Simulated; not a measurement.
Results of a calculation; reference values are marked as such.
The hassium ion Hs3+, 105 electrons, occupied as [Rn] 5f14 6d4 7f1 (not the ground configuration). Level of theory: scalar-relativistic Kohn-Sham, SCAN, spin-polarised, spherical densities, finite nucleus; open shells are filled with parallel spins first (spin-orbit coupling, left out, can overturn this in heavy ions); meta-GGA in the generalised Kohn-Sham scheme; Fermi nuclear charge, rms radius 5.97 fm (estimated from 0.836 A^(1/3) + 0.57 fm) (a radial shooting solver on a logarithmic mesh with Libxc functionals).

Unscreened Slater integrals over Kohn-Sham orbitals (cm^-1). They are taken over the spin-up orbitals.

\begin{tabular}{lr}
integral & value \\ \hline
F0(7f,7f) & 28168 \\
F2(7f,7f) & 14550 \\
F4(7f,7f) & 10082 \\
F6(7f,7f) & 7718.6 \\
F0(7f,6d) & 39167 \\
F2(7f,6d) & 8737.6 \\
F4(7f,6d) & 4651.1 \\
G1(7f,6d) & 7106.1 \\
G3(7f,6d) & 4615.2 \\
G5(7f,6d) & 3363.4 \\
F0(7f,5f) & 40836 \\
F2(7f,5f) & 3673.1 \\
F4(7f,5f) & 1409.6 \\
F6(7f,5f) & 854.65 \\
G0(7f,5f) & 833.66 \\
G2(7f,5f) & 976.71 \\
G4(7f,5f) & 784.16 \\
G6(7f,5f) & 625.02 \\
F0(7f,6p) & 40043 \\
F2(7f,6p) & 6403.1 \\
G2(7f,6p) & 2408.6 \\
G4(7f,6p) & 1737.2 \\
F0(6d,6d) & 112800 \\
F2(6d,6d) & 61417 \\
F4(6d,6d) & 41550 \\
F0(6d,5f) & 138970 \\
F2(6d,5f) & 43063 \\
F4(6d,5f) & 21849 \\
G1(6d,5f) & 16441 \\
G3(6d,5f) & 14298 \\
G5(6d,5f) & 11392 \\
F0(6d,6p) & 127530 \\
F2(6d,6p) & 64074 \\
G1(6d,6p) & 72386 \\
G3(6d,6p) & 45872 \\
F0(5f,5f) & 247830 \\
F2(5f,5f) & 125480 \\
F4(5f,5f) & 83220 \\
F6(5f,5f) & 61658 \\
F0(5f,6p) & 179120 \\
F2(5f,6p) & 73418 \\
G2(5f,6p) & 38155 \\
G4(5f,6p) & 29784 \\
F0(6p,6p) & 153600 \\
F2(6p,6p) & 84803 \\
\end{tabular}

Derived for the open shells (J is the average intra-shell exchange parameter used in DFT+U). 6d: Racah B = F2/49 - 5 F4/441 = 782.3 cm^-1, C = 35 F4/441 = 3298 cm^-1, C/B = 4.22, F4/F2 = 0.677, J = (F2 + F4)/14 = 7355 cm^-1. 7f: F4/F2 = 0.693, F6/F2 = 0.530, J = (286 F2 + 195 F4 + 250 F6)/6435 = 1252 cm^-1.

Time and hardware: the run behind this took 0.38 s of wall time on one thread (processor not recorded).
